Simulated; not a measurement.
`[SiH3]CS` + `N[CH2][GeH3]` → `[SiH3]N[CH2][GeH3]` + CH₃SH at 500 K and 1 bar (ligand exchange at the Si–C bond).

Computed with an electronic-structure code on PBE0-D4/def2-TZVP structures; ΔE is electronic, products minus reactants. CCSD(T)/CBS adds triple-zeta CCSD(T) − MP2 to the extrapolated MP2 energy (def2 sets, frozen cores). This one scheme is used for every species. For Ge outer-core shells are correlated without core-valence functions, which leaves a few kJ/mol of doubt a bond. Scalar relativity is left out up to krypton. One conformer a species, not always the lowest.

```
             species  CCSD(T)/CBS energy (Eh)  H − E (kJ/mol)  S (J/(mol·K))
          `[SiH3]CS`               -728.50660           199.0          359.7
      `N[CH2][GeH3]`              -2173.05667           242.3          362.2
`[SiH3]N[CH2][GeH3]`              -2463.35379           295.2          444.6
               CH₃SH               -438.22835           145.1          283.7
```

H − E and S are ideal-gas, rigid-rotor, harmonic terms from PBE0-D4/def2-TZVP, for one conformer and one mirror image of each species. 1 Eh = 2625.50 kJ/mol, R = 8.31446 J/(mol·K).

By hand: ΔE, ΔH, ΔS and ΔG.

ΔE = (-2463.35379) + (-438.22835) − (-728.50660) − (-2173.05667) = -0.01887 Eh = -49.5 kJ/mol. Δ(H − E) = 295.2 + 145.1 − 199.0 − 242.3 = -1.0, so ΔH = -50.5 kJ/mol. ΔS = 444.6 + 283.7 − 359.7 − 362.2 = 6.4 J/(mol·K). ΔG = -50.5 − 500 × (6.4)/1000 = -53.7 kJ/mol.

By hand: the equilibrium constant, and the temperature at which ΔG would vanish if ΔH and ΔS stayed fixed.

log₁₀ K = −ΔG/(RT ln 10) = 5.6. ΔH and −TΔS have one sign here, so there is no such temperature.

The number of gas molecules stays the same, so ΔS is small and ΔH decides. A doubt of 5 kJ/mol in ΔE shifts log₁₀ K by 0.5 here. Other conformers and mirror images would add mixing entropy, several J/(mol·K) or more a flexible species. Modes under 60 cm⁻¹, often nearly free rotors, make the harmonic entropy too high. These are equilibria of isolated gas molecules and say nothing of rates. Largest T1 diagnostic: 0.011 (customary marks: 0.02 for closed shells, 0.045 for open ones).

ΔS is within the doubt of such terms, so its sign, and with it that verdict, could turn.

Wall-clock times of runs on species here (6 to 13 atoms): PBE0-D4/def2-TZVP relaxation (4 runs), 2.7 to 52 s each; PBE0-D4/def2-TZVP vibrational analysis (4 runs), 7.5 s to 2.3 min each. They ran on 2 to 4 threads of various Arm Neoverse and Intel Xeon processors (where recorded). Some hosts were shared with other jobs. The program was a development build.
